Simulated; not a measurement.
Reaction (isomerisation): `[SiH3][Si]1(Cl)CN1` → `[SiH3][C@@H]1N[Si@H]1Cl`

Calculated with an electronic-structure code (gas phase, PBE0-D4/def2-TZVP geometries, no zero-point term in ΔE). CBS: MP2 limit from def2 TZ/QZ plus the TZ coupled-cluster correction, frozen cores. Functionals use def2-TZVPP. B3LYP here is the variant with VWN-RPA as its local correlation; programs differ in this.

```tsv
level	ΔE (kJ/mol)	difference from CCSD(T)/CBS
PBE-D4	18.7	14.8
B3LYP-D4	8.5	4.6
B2PLYP	4.9	1.0
PBE	19.1	15.2
B3LYP	9.2	5.3
MP2/def2-TZVPP	-1.0	-4.9
CCSD/def2-TZVPP	3.6	-0.3
SCS-MP2/def2-QZVPP	-2.1	-6.0
HF/CBS(def2)	-1.8	-5.7
CCSD/CBS(def2)	3.2	-0.7
CCSD(T)/CBS	3.9	0
```

Largest T1 diagnostic among the species: 0.012.

From PBE to PBE0 (25 % exact exchange), in def2-TZVPP and without D4, ΔE moves by −3.7 kJ/mol.

CCSD(T)/CBS has its own doubt, a few kJ/mol and more with outer-core shells, so smaller differences from it don't rank the levels.

Wall time of a run on species here: PBE0-D4/def2-TZVP vibrational analysis, 2.9 min. It ran on 4 threads (processor not recorded). Development build of the program.
